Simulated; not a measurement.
C3H9ClSi can be A, `C[SiH](C)CCl`, or B, `CC([SiH3])CCl`.

Program: an electronic-structure code. Geometries: PBE0-D4/def2-TZVP. ΔE: electronic, gas phase. CCSD(T)/CBS adds triple-zeta CCSD(T) − MP2 to the extrapolated MP2 energy (def2 sets, frozen cores). Functionals use def2-TZVPP. B3LYP here is the variant with VWN-RPA as its local correlation; programs differ in this. Each species was taken in one conformer, which may not be the lowest.

Problem. Which is lower in electronic energy at CCSD(T)/CBS, and by how much? (Best estimate.)

Solution. Computed: A, by 20.0 kcal/mol.

Problem. Give E(B) − E(A) in kcal/mol with HF/def2-TZVPP, ωB97M-V, CCSD(T)/def2-TZVPP, B2PLYP, PBE-D4, B3LYP-D4, B3LYP. (Best estimate.)

Solution. The program gave: HF/def2-TZVPP 19.5, ωB97M-V 21.0, CCSD(T)/def2-TZVPP 19.2, B2PLYP 20.3, PBE-D4 20.2, B3LYP-D4 20.5, B3LYP 20.7. None reverses the order clearly.

Largest T1 diagnostic: 0.010.

Wall times of runs on species here (14 atoms): PBE-D4/def2-TZVPP single point (2 runs), 3 to 3.4 s each; CCSD(T)/def2-TZVPP single point (2 runs), 6 to 11 min each. They ran on 4 threads of Arm Neoverse V2 or Intel Xeon at 2.6 GHz. The hosts were shared, and the program was a development build.
